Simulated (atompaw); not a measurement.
**Building the PAW (atompaw) potential for californium (PBE, scalar-relativistic).**

| Item | Value |
| --- | --- |
| Element | californium (Cf) |
| Generator | atompaw 4.2.0.5 |
| Type | PAW |
| Functional | PBE |
| Relativity | scalar-relativistic |
| Frozen core | [Xe] 4f14 5d10 5f9 |
| Valence charge | 11 |
| Reference configuration | 6s2 6p6 6d0 7s0 7p0 (charge +3) |
| Partial waves | 6s (bound): rc 1.85 bohr; 7s (bound, empty): rc 3.00 bohr; 6p (bound): rc 2.65 bohr; 7p (bound, empty): rc 3.00 bohr; 6d (bound, empty): rc 3.00 bohr; 6d channel at 2.1 Ry: rc 3.00 bohr; 6f channel at 0.15 Ry: rc 2.90 bohr; 6f channel at 0.9 Ry: rc 2.90 bohr |
| Local potential | vpsmatchnc scheme with l = 4 at 0 Ry, radius 2.85 bohr |
| Core correction | smooth core density matched at 2.80 bohr |
| Augmentation charge | besselshape compensation charge, radius 2.90 bohr; PAW radius 3.00 bohr; waves and projectors: custom rrkj gramschmidtortho |

Poles of the logarithmic derivatives, all-electron (AE) and pseudo (PS). s: poles at -6.2, 0.1 (AE) and -6.2, -0.7, 0.8 (PS) Ry. p: poles at -3.7, 2.0 (AE) and -3.7, 0.6, 4.3 (PS) Ry. d: poles at -1.1, 4.7 (AE) and -1.1, 4.3 (PS) Ry. f: poles at -2.4, 1.9 (AE) and 1.9, 3.6 (PS) Ry. Test radius 3.01 bohr.

* Cutoffs needed: 15 Ry and 21 Ry (the cutoffs (Ry, on a coarse ladder) from which the occupation-weighted sum of valence levels, in a spherical-Bessel basis at the reference potential, stays within 10 and 1 mRy of its value at 400 Ry)
* Ghost test: no extra level below or beside the all-electron valence levels (s, p, d, f tested) (spherical-Bessel basis up to 400 Ry, 20 bohr box)
* Lowest eigenvalue of the overlap operator: 0.25 (s channel)
* Overlap eigenvalues printed by atompaw (projector basis): 0.123, 0.355, 0.656, 0.687, 5.83, 11.1, 138, 444
* Share of each valence orbital outside the PAW sphere: 6s 0 %, 7s 48 %, 6p 1 %, 7p 76 %, 6d 20 %

Time and hardware: the atompaw run behind this needed 8.5 s on one thread (processor not recorded).
